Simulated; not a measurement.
Results of a calculation; reference values are marked as such.
Problem. These are the eigenvalues of the occupied orbitals of an atom or ion with whole-number occupations (Ry). Level of theory: Dirac Kohn-Sham, BLYP, spin-unpolarised, spherical densities, finite nucleus; Fermi nuclear charge, rms radius of each element as measured or else 0.836 A^(1/3) + 0.57 fm (a radial shooting solver on a logarithmic mesh with Libxc functionals).

orbital  eigenvalue
1s1/2     -12779.26
2s1/2     -2573.651
2p1/2     -2503.913
2p3/2     -1854.781
3s1/2     -703.3446
3p1/2     -669.6436
3p3/2     -513.9907
3d3/2     -461.1068
3d5/2     -433.3040
4s1/2     -216.6619
4p1/2     -200.4106
4p3/2     -156.5817
4d3/2     -131.1823
4d5/2     -123.8202
4f5/2     -90.49185
4f7/2     -88.35029
5s1/2     -74.18003
5p1/2     -67.01718
5p3/2     -54.36682
5d3/2     -43.73210
5d5/2     -41.79679
6s1/2     -31.25253
5f5/2     -29.04592
5f7/2     -28.59586
6p1/2     -28.36321
6p3/2     -24.62071

Which element is it, and in what charge state? The configuration may be excited. Open shells, if any, are shared by 2j + 1.

Solution. Z = 108, hassium, charge +17: Hs17+ in [Rn] 5f5. The list shows which subshells hold electrons but not how many an open one holds; the 1s level, -6389.6 hartree, gives Z - s = 113.0 by -(Z - s)^2/2, which with screening and relativity narrows Z to a few neighbours, and the depths of the outer levels then fix element, charge and occupations together.

Run time: the calculation behind this took 0.25 s (wall time) on one thread (processor not recorded).
